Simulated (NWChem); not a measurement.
Species: C4H4N2; SMILES C(N)=C=CC#N

```xyz
10

N      0.6856    -2.9148     0.0948
C      0.0194    -1.9717    -0.0505
C     -0.8149    -0.8185    -0.2428
C     -0.4421     0.3941     0.1120
C     -0.1046     1.6103     0.4759
N      0.4759     2.6017    -0.3223
H     -1.7844    -1.0105    -0.7072
H     -0.3507     1.9376     1.4859
H      0.9043     2.2551    -1.1734
H      1.1090     3.2105     0.1838
```
Atoms are numbered in this order, from 1.

All runs: NWChem. Pople sets run with spherical d functions. Coordinates come from a B3LYP/6-31G* (spherical d) optimisation. Level: B3LYP/6-31G* with SMD (1 M gas to 1 M solution), gas-phase geometry.

For solvent water:

```yaml
cavity-dispersion-structure term (kcal/mol): 5.2
dipole in solution (D): 6.24
```

**Question.** Estimate the same quantities for solvent toluene.

**Answer.** The cavity-dispersion-structure term (kcal/mol) is 0.3 and the dipole in solution (D) is 5.47.
